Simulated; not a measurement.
Reactions of `C#C[SiH2]CO`.

Program: an electronic-structure code. Geometries: PBE0-D4/def2-TZVP. ΔE: electronic, gas phase. CBS: MP2 limit from def2 TZ/QZ plus the TZ coupled-cluster correction, frozen cores. This one scheme is used for every species. Functionals use def2-TZVPP. Open shells (•) are unrestricted, without spin–orbit coupling. For Br outer-core shells are correlated without core-valence functions, which leaves a few kJ/mol of doubt a bond. Scalar relativity is left out up to krypton. One conformer a species, not always the lowest.

```tsv
reaction	r2SCAN-D4 (kcal/mol)	ωB97M-V (kcal/mol)	B2PLYP (kcal/mol)	PBE-D4 (kcal/mol)
`C#C[SiH2]CO` + HCl → `C#C[SiH2]CCl` + H₂O	-7.5	-7.8	-8.0	-7.4
`C#C[SiH2]CO` + H₂O → `C#C[SiH2]O` + CH₃OH	-24.7	-24.7	-26.6	-21.6
`C#C[SiH2]CO` + H–F → `C#C[SiH2]F` + CH₃OH	-34.8	-34.6	-36.9	-31.0
`C#C[SiH2]CO` → `[CH2]O`• + `C#C[SiH2]`•	73.8	82.6	77.3	76.7
`C#C[SiH2]CO` + NH₃ → `C#C[SiH2]N` + CH₃OH	-14.4	-14.7	-16.0	-12.4
`C#C[SiH2]CO` + HBr → `OC[SiH2]Br` + acetylene	-13.6	-14.4	-13.5	-13.3
`C#C[SiH2]CO` + NH₃ → `C#C[SiH2]CN` + H₂O	-3.4	-4.1	-3.8	-3.5
`C#C[SiH2]CO` + HCl → `OC[SiH2]Cl` + acetylene	-14.1	-14.9	-14.2	-13.4
`C#C[SiH2]CO` + NH₃ → `N[SiH2]CO` + acetylene	-1.8	-3.1	-2.5	-1.2
`C#C[SiH2]CO` → `C#C[SiH2]O` + `[CH2]` (triplet)	60.9	66.9	62.7	71.0
```

**Question.** Give the CCSD(T)/CBS values in the same order. (An estimate is asked.)

**Answer.** The calculation gave: -9.5, -24.5, -34.4, 83.0, -14.9, -14.4, -5.2, -14.2, -2.2, 65.0 kcal/mol.

Largest T1 diagnostic: 0.030, for `C#C[SiH2]`•, so its coupled-cluster energy is less sure.

Wall times of runs on species here (2 to 12 atoms): PBE-D4/def2-TZVPP single point (19 runs), 0.2 to 3.7 s each; r2SCAN-D4/def2-TZVPP single point (19 runs), 0.45 to 8 s each; PBE0-D4/def2-TZVP relaxation (19 runs), 0.65 to 36 s each; CCSD(T)/def2-TZVPP single point (19 runs), 0.25 s to 7.9 min each. They ran on 2 to 4 threads of various AMD EPYC, Arm Neoverse and Intel Xeon processors (where recorded). Some hosts were shared, and the program was a development build.
